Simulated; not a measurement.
Reaction (redistribution): `[F][Ga]([F])[O][SiH3]` + `[NH2][ZnH]` → `[NH2][Ga]([F])[O][SiH3]` + `[F][ZnH]`

Computed with an electronic-structure code on PBE0-D4/def2-TZVP structures; ΔE is electronic, products minus reactants. CCSD(T)/CBS adds triple-zeta CCSD(T) − MP2 to the extrapolated MP2 energy (def2 sets, frozen cores). DFT in def2-TZVPP. For Ga outer-core shells are correlated without core-valence functions, which leaves a few kJ/mol of doubt a bond. Scalar relativity is left out up to krypton. Each species was taken in one conformer, which may not be the lowest.

`[F][Ga]([F])[O][SiH3]`:

Cartesian coordinates in Å:
```
F -0.221 -2.573 0.684
Ga 1.001 -1.418 0.261
F 2.638 -1.969 0.230
O 0.612 0.238 -0.123
Si -0.713 1.206 -0.235
H -1.455 1.224 1.052
H -1.620 0.718 -1.308
H -0.242 2.573 -0.561
```

`[NH2][ZnH]`:

```xyz
5

N    -0.298   -0.779   -0.051
Zn    0.178    0.957    0.193
H     0.262   -1.516    0.351
H    -0.640   -1.086   -0.949
H     0.498    2.423    0.456
```

`[NH2][Ga]([F])[O][SiH3]`:

```xyz
10

N    -0.340    2.567    0.424
Ga    0.260    0.883    0.532
F     1.574    0.487    1.617
O    -0.346   -0.429   -0.475
Si   -0.029   -2.015   -0.726
H    -1.198    2.787   -0.052
H    -0.097    3.251    1.120
H    -0.218   -2.803    0.522
H     1.366   -2.214   -1.204
H    -0.972   -2.513   -1.760
```

`[F][ZnH]`:

Cartesian coordinates in Å:
```
F -0.048 1.388 -0.924
Zn 0.002 -0.067 0.045
H 0.046 -1.321 0.880
```

```json
{"level": "ωB97X-V", "ΔE (kJ/mol)": "-40.4"}
{"level": "RPA@PBE/def2-TZVPP", "ΔE (kJ/mol)": "-36.1"}
```

What does CCSD(T)/CBS give? (An estimate is asked.)

The program gave: -46.4 kJ/mol. The listed levels differ from it by 6.0, 10.3 kJ/mol.

Largest T1 diagnostic among the species: 0.018.

Leaving LDA and LC-ωPBE aside and taking each functional with its dispersion term where it has one, the values, not all of them listed here, spread over 6.8 kJ/mol, from BHLYP-D4 to PBE-QIDH. In def2-TZVPP, CCSD(T) changes the Hartree–Fock value by +7.3 kJ/mol (the triples alone add +1.8 kJ/mol) and MP2 by +10.9 kJ/mol. At CCSD(T), def2-SVP lies +4.4 kJ/mol from the extrapolated value and def2-TZVPP +10.4 kJ/mol.

Wall-clock times of runs on species here (3 to 10 atoms): PBE0-D4/def2-TZVPP single point (4 runs), 0.81 to 5 s each on 2 to 4 threads; BHLYP-D4/def2-TZVPP single point (4 runs), 1 to 5.5 s each on 2 to 4 threads; PBE0-D4/def2-TZVP relaxation (4 runs), 4.9 s to 2.7 min each on 2 to 4 threads; CCSD(T)/def2-TZVPP single point (2 runs), 4 s to 2.4 min each on 2 to 4 threads, plus one NVIDIA H100 GPU for one of the runs. They ran on AMD EPYC 7R13 or Arm Neoverse V2 (where recorded). Some hosts and some GPUs were shared, and the program was a development build.
